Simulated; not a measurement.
Born–Oppenheimer molecular dynamics of BClF₃H₄N (10 atoms, charge 0, multiplicity 1). It starts at the highest image of a converged band, a first-order saddle point between two minima.

Level of theory: RKS revPBE/def2-SVP.

```yaml
ensemble: NVE (velocity Verlet)
time_step: 0.5 fs
steps_asked: 200
starting_velocities_drawn_for: 300 K
seed: 7340
```

First frame:

```xyz
10
Properties=species:S:1:pos:R:3
B -0.243 -1.122 0.007
Cl 1.975 -0.377 0.832
F 0.201 -1.970 -0.935
F -0.728 -1.603 1.164
H -0.018 1.279 -0.056
N -0.796 0.208 -0.454
H 1.508 0.948 0.658
F 0.702 2.009 0.316
H -0.873 0.252 -1.479
H -1.728 0.377 -0.052
```

Question: What does the run give?

Answer: The run went to its last step.

```
steps done                                               : 200
time covered                                             : 100 fs
mean temperature over the second half                    : 578 K
spread of the potential energy over the second half      : 8.3 meV per atom
mean potential energy of the second half above the start : -28.9 meV per atom
```

The conserved energy stayed within 0.36 meV per atom of its start (net change -0.16 meV per atom), so the integration is sound. The kinetic energy rose, since the run started high on the potential surface and went downhill. It ends in pieces (BClF2H3N + FH), so much of that is their flight and rotation, not heat. A run of 0.1 ps of so small a system gives no equilibrium averages. The orbitals stay closed-shell, which can raise the energy where a bond breaks towards radicals; this wasn't checked here.

Question: What happens to the structure?

Answer: Between its relaxed ends the band would form Cl2–H7, H5–F8 and break B1–Cl2, H5–N6, H7–F8. These pairs go: Cl2–H7 1.42 → 2.52 Å, H5–F8 1.09 → 2.55 Å, B1–Cl2 2.48 → 1.88 Å, H5–N6 1.38 → 1.04 Å, H7–F8 1.38 → 0.99 Å. In the last frame they stand as before the step (other bonds may differ from the relaxed reactants and products). It ends as BClF2H3N + FH. Pairs count as bonded within 1.25 times the sum of covalent radii (0.12 Å more for H–H). Another seed would give other details.

Question: How do temperature and energy run in time?

Answer: 
```csv
time (fs),T (K),potential energy less start (eV),conserved less start (meV/atom)
0,300,0.000,0.00
3,248,0.054,0.03
6,182,0.123,0.04
9,180,0.125,0.04
12,243,0.060,0.05
15,379,-0.082,0.02
18,463,-0.169,-0.05
21,542,-0.250,-0.02
24,611,-0.322,-0.01
27,635,-0.346,0.06
30,726,-0.441,-0.13
33,760,-0.478,-0.22
36,606,-0.315,0.10
39,755,-0.472,-0.21
42,631,-0.342,0.09
45,635,-0.347,-0.02
48,615,-0.326,0.01
51,623,-0.333,0.11
54,757,-0.474,-0.19
57,611,-0.321,0.09
60,679,-0.394,-0.23
63,603,-0.315,-0.20
66,456,-0.161,0.09
69,552,-0.263,-0.23
72,584,-0.297,-0.27
75,512,-0.219,0.04
78,585,-0.296,-0.18
81,669,-0.385,-0.35
84,537,-0.244,0.08
87,631,-0.344,-0.16
90,694,-0.411,-0.34
93,458,-0.161,0.16
96,510,-0.219,-0.19
99,524,-0.234,-0.27
```

Time of the run: 4.7 min on 2 threads of Intel(R) Xeon(R) Platinum 8375C CPU @ 2.90GHz (Ice Lake) (shared host), peak memory 0.17 GiB.
